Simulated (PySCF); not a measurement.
**Where the electron goes**

C2H10O3Si2.
Structure used (PBE0-D3(BJ)/def2-SVP), in Å, numbered top down from 1:
```
atom  x, y, z in Å
C1    -3.380    0.736    0.638
O2    -2.105    0.161    0.682
Si3   -0.846    0.456   -0.345
O4     0.563    0.023    0.415
C5     1.079   -1.270    0.553
O6     2.449   -1.253    0.383
Si7    3.228   -0.103   -0.555
H8    -3.875    0.579    1.607
H9    -3.340    1.825    0.448
H10   -4.011    0.276   -0.144
H11   -0.749    1.912   -0.640
H12   -0.982   -0.363   -1.588
H13    0.610   -1.949   -0.191
H14    0.858   -1.648    1.566
H15    2.591    0.018   -1.904
H16    4.613   -0.627   -0.706
H17    3.277    1.241    0.088
```

Method: TDDFT wB97X-D/def2-SVPD, vertical, gas phase, core orbitals frozen in the response (PySCF).

Kohn–Sham orbitals with the atoms that hold most of them (Löwdin shares over 4%, at most four atoms; ? is withheld):

| orbital | ε (eV) | atoms |
| --- | --- | --- |
| HOMO-3 | -11.10 | O2 20%, Si7 18%, O6 16%, H16 13% |
| HOMO-2 | -10.97 | O2 24%, Si7 12%, O6 12%, O4 9% |
| HOMO-1 | -10.27 | ? |
| HOMO | ? | O6 37%, O4 13%, C5 13%, Si7 10% |
| LUMO | 1.96 | ? |
| LUMO+1 | 2.10 | Si3 27%, Si7 18%, C5 7%, C1 6% |
| LUMO+2 | 2.23 | Si7 38%, H15 14%, H17 12%, H16 11% |

**Question.** Which atoms hold the HOMO-1, and with what shares?

**Answer.** O2 (bonded to C and Si) 48%; Si3 (bonded to 2 O and 2 H) 12%; C1 (bonded to O and 3 H) 11%; H12 (bonded to Si) 9%.

**Question.** Which atoms hold the LUMO, and with what shares?

**Answer.** Si3 (bonded to 2 O and 2 H) 22%; C1 (bonded to O and 3 H) 17%; H12 (bonded to Si) 9%; O2 (bonded to C and Si) 9%.

**Question.** What is the HOMO energy, and the HOMO–LUMO gap?

**Answer.** ε(HOMO) = -9.87 eV; the gap is 11.83 eV (0.4346 hartree).

**Question.** How does S1 compare with the orbital gap of 11.83 eV?

**Answer.** S1 is at 7.41 eV (f = 0.0031), 4.41 eV below the gap, made of HOMO→LUMO+2 (45%), HOMO→LUMO+1 (23%), HOMO→LUMO (12%). Its leading pair isn't HOMO and LUMO; the energies of that pair differ by 12.10 eV. Without the coupling terms of the response equations the lowest excitation would equal the gap.

Next come S2 at 7.58 eV (f 0.0060), HOMO-1→LUMO (85%); S3 at 7.90 eV (f 0.010), HOMO-1→LUMO+3 (47%), HOMO-1→LUMO+1 (37%); S4 at 7.92 eV (f 0.023), HOMO→LUMO+1 (34%), HOMO→LUMO (17%), HOMO→LUMO+2 (17%); S5 at 8.18 eV (f 0.012), HOMO→LUMO+3 (36%), HOMO→LUMO (27%), HOMO→LUMO+2 (11%).

One conformer stands for the species.

Without π bonds the low states are Rydberg-like; a valence basis with one diffuse set may place them up to an eV too high.

Cost: the TDDFT wB97X-D/def2-SVPD run behind this (17 atoms in its input) needed 9.7 min on one thread of Arm Neoverse N1, with a peak memory of 1.3 GiB. The host was shared with other jobs.
